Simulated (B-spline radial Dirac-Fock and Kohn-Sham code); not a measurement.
Level of theory: Dirac-Fock energy differences between relaxed states, corrected for Breit and QED terms; a radial finite-basis atomic code. Free atoms and ions in their tabulated ground configurations, energies from the vacuum level.

Problem. Order these levels by binding energy, lowest first.
A. Ta³⁺ 5p3/2
B. N⁴⁺ 2s
C. Ag 4p3/2
D. Cd³⁺ 4d
E. Rn 5p3/2
F. W⁴⁺ 4f5/2

Solution. D (52.36 eV), C (68.44 eV), A (71.65 eV), F (87.47 eV), B (97.76 eV), E (135.8 eV).

Values without a named source are computed, but for edge energies of neutral atoms, which are taken from tables.
